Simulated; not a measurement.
All-electron atom: Fm2+ in [Rn] 5f12.

All-electron calculation, scalar-relativistic Kohn-Sham, Slater X-alpha with alpha = 0.86, spin-polarised, spherical densities, finite nucleus; open shells are filled with parallel spins first (spin-orbit coupling, left out, can overturn this in heavy ions); Fermi nuclear charge, rms radius 5.89 fm (estimated from 0.836 A^(1/3) + 0.57 fm). Program: a radial shooting solver on a logarithmic mesh with Libxc functionals.

Energy parts (Ry):
| part | energy |
|---|---|
| total | -69636.2220 |
| kinetic | 85066.6566 |
| electron-nucleus | -178932.5138 |
| Hartree | 25584.8094 |
| exchange | -1355.1742 |

Orbitals (lengths in bohr, moments of r in powers of bohr; r(max) is where P^2 peaks):
orbital	occ.	eigenvalue (Ry)	r(max)	<r>	<1/r>
1s down	1	-10497.32	0.006918	0.01200	143.8
1s up	1	-10497.32	0.006918	0.01200	143.8
2s up	1	-2033.411	0.04221	0.05027	33.99
2s down	1	-2033.410	0.04221	0.05027	33.99
2p up	3	-1636.480	0.03702	0.04803	26.95
2p down	3	-1636.478	0.03702	0.04803	26.95
3s up	1	-528.6911	0.1202	0.1299	12.42
3s down	1	-528.6629	0.1202	0.1299	12.42
3p up	3	-420.4631	0.1250	0.1361	10.48
3p down	3	-420.4335	0.1250	0.1361	10.48
3d up	5	-338.3033	0.1026	0.1243	9.619
3d down	5	-338.2791	0.1026	0.1243	9.619
4s up	1	-142.2123	0.2663	0.2787	5.455
4s down	1	-142.1916	0.2663	0.2787	5.454
4p up	3	-106.9014	0.2886	0.3037	4.684
4p down	3	-106.8819	0.2886	0.3037	4.684
4d up	5	-75.54212	0.2908	0.3135	4.228
4d down	5	-75.52047	0.2908	0.3134	4.228
4f up	7	-43.81752	0.2482	0.3027	3.892
4f down	7	-43.78761	0.2482	0.3027	3.893
5s up	1	-33.68036	0.5408	0.5644	2.531
5s down	1	-33.58882	0.5405	0.5639	2.533
5p up	3	-22.30878	0.6055	0.6401	2.148
5p down	3	-22.19658	0.6051	0.6395	2.151
5d up	5	-11.53485	0.6743	0.7383	1.806
5d down	5	-11.40835	0.6736	0.7378	1.808
6s up	1	-5.74661	1.132	1.239	1.073
6s down	1	-5.63793	1.133	1.244	1.068
6p up	3	-3.10770	1.378	1.565	0.8251
6p down	3	-3.03137	1.385	1.578	0.8175
5f up	7	-1.73747	0.8146	1.067	1.249
5f down	5	-1.61746	0.8144	1.080	1.241

The highest occupied level is 5f down at -22.007 eV. The density falls to 0.001 e/bohr^3 at r = 3.40 bohr. Spin moment in Bohr magnetons: 2. The electron density at the nucleus is 1.367e+07 e/bohr^3 (large components only). The spin density at the nucleus is -10.52 e/bohr^3 (1s 0.00, 2s -2.71, 3s -11.62, 4s 7.82, 5s -42.09, 6s 38.06). For comparison, the ionisation energy in NIST's Atomic Spectra Database is 23.2 eV (semi-empirical). In exact Kohn-Sham theory the highest level is minus the ionisation energy, but local and semilocal functionals leave it too shallow, through self-interaction and a potential that decays too fast; potentials with the right tail come closer. Summed over all electrons, <r^2> = 50.46 bohr^2, which gives a Langevin (diamagnetic) susceptibility term of -40 x 10^-6 cm^3/mol.

Run time: the calculation behind this took 0.45 s of wall time on one thread (processor not recorded).
